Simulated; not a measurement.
All-electron atom: the ruthenium ion Ru3+ in [Kr] 4d5. Method: Dirac Kohn-Sham, LDA (Slater exchange, Perdew-Wang correlation), spin-unpolarised, spherical densities, finite nucleus; open shells fill j = l - 1/2 first; Fermi nuclear charge, rms radius 4.4809 fm; computed with a radial shooting solver on a logarithmic mesh with Libxc functionals.

Normalised radial functions P(r) = r R(r) (large component), r in bohr:

r           4p1/2    4d3/2
0.001145   0.0016   0.0000
0.001323   0.0020   0.0000
0.001527   0.0024   0.0000
0.00175    0.0029   0.0000
0.002021   0.0036   0.0000
0.002334   0.0044   0.0000
0.002696   0.0054   0.0000
0.003113   0.0067   0.0000
0.003567   0.0083   0.0000
0.004119   0.0103   0.0001
0.004757   0.0129   0.0001
0.005494   0.0162   0.0001
0.006345   0.0204   0.0002
0.007327   0.0256   0.0003
0.008395   0.0318   0.0005
0.009695   0.0399   0.0007
0.0112     0.0500   0.0010
0.01293    0.0624   0.0015
0.01493    0.0777   0.0022
0.01711    0.0951   0.0031
0.01976    0.1170   0.0046
0.02282    0.1428   0.0066
0.02635    0.1726   0.0096
0.03044    0.2062   0.0139
0.03487    0.2406   0.0194
0.04027    0.2785   0.0276
0.04651    0.3157   0.0387
0.05371    0.3485   0.0537
0.06203    0.3723   0.0736
0.07107    0.3813   0.0977
0.08207    0.3701   0.1296
0.09478    0.3312   0.1687
0.1095     0.2594   0.2147
0.1264     0.1524   0.2662
0.146      0.0131   0.3204
0.1673    -0.1396   0.3697
0.1932    -0.3070   0.4137
0.2231    -0.4564   0.4409
0.2577    -0.5591   0.4421
0.2976    -0.5872   0.4085
0.3409    -0.5265   0.3389
0.3937    -0.3637   0.2229
0.4547    -0.1111   0.0662
0.5251     0.2006  -0.1217
0.6064     0.5251  -0.3250
0.6948     0.7958  -0.5130
0.8024     0.9999  -0.6867
0.9267     1.0899  -0.8147
1.07       1.0613  -0.8835
1.236      0.9349  -0.8891
1.416      0.7599  -0.8409
1.635      0.5560  -0.7447
1.889      0.3683  -0.6179
2.181      0.2189  -0.4782
2.519      0.1154  -0.3425
2.909      0.0531  -0.2246
3.333      0.0222  -0.1374
3.849      0.0074  -0.0729
4.445      0.0020  -0.0339
5.134      0.0004  -0.0135
5.929      0.0001  -0.0045
6.793      0.0000  -0.0013
7.845      0.0000  -0.0003
9.06       0.0000  0.0000

4p1/2: eigenvalue -83.118 eV, 2 radial nodes at r = 0.148, 0.480 bohr, <r> = 1.09 bohr, 90 % of the charge inside 1.61 bohr. 4d3/2: eigenvalue -37.725 eV, 1 radial node at r = 0.479 bohr, <r> = 1.43 bohr, 90 % of the charge inside 2.22 bohr.

The calculation behind this took 0.16 s of wall time on one thread (processor not recorded).
